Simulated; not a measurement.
`C=[CH][AlH][F]`. The species carries charge 0 and has multiplicity 1.

```xyz
8

C    -0.8306    0.5519    0.9608
C    -0.5766   -0.4125    0.0719
Al    1.0645   -0.3034   -0.9298
F     1.4443   -1.4632   -2.0428
H    -0.1416    1.3794    1.1241
H    -1.7312    0.5728    1.5717
H    -1.3144   -1.2060   -0.0338
H     2.0856    0.8811   -0.7220
```

Problem. What are the harmonic wavenumbers in cm⁻¹ at PBE0-D4/def2-TZVP (finite differences of forces, unscaled)? (Best estimate.)

Solution. The calculation gave: 86, 135, 282, 411, 529, 656, 660, 848, 1001, 1020, 1065, 1281, 1440, 1643, 1957, 3108, 3142, 3186.

Problem. Is this a minimum?

Solution. Yes, all 18 modes are real.

Problem. Give the ideal-gas thermochemistry at 298.15 K and 1 bar (rigid rotor, harmonic oscillator; point group Cs, symmetry number 1).

Solution. Zero-point energy 134.3 kJ/mol; H(298) − E = 151.6 kJ/mol; entropy 312.4 J/(mol·K), of which translation 162.5, rotation 104.4, vibration 45.5; G(298) − E = 58.5 kJ/mol. Modes under 100 cm⁻¹ are hindered rotations or soft bends, so the harmonic entropy is rough.

Problem. And at 400, 500, 600, 800 and 1000 K?

Solution. 
```json
{"T (K)": "400", "H − E (kJ/mol)": "160.9", "S (J/mol/K)": "339.0", "G − E (kJ/mol)": "25.3"}
{"T (K)": "500", "H − E (kJ/mol)": "171.3", "S (J/mol/K)": "362.3", "G − E (kJ/mol)": "-9.8"}
{"T (K)": "600", "H − E (kJ/mol)": "182.9", "S (J/mol/K)": "383.3", "G − E (kJ/mol)": "-47.1"}
{"T (K)": "800", "H − E (kJ/mol)": "208.5", "S (J/mol/K)": "420.0", "G − E (kJ/mol)": "-127.5"}
{"T (K)": "1000", "H − E (kJ/mol)": "236.5", "S (J/mol/K)": "451.2", "G − E (kJ/mol)": "-214.7"}
```

Wall times of runs on this molecule (8 atoms): PBE0-D4/def2-TZVP relaxation, 15 s; PBE0-D4/def2-TZVP vibrational analysis, 58 s. They ran on 2 threads (processor not recorded). The program was a development build.
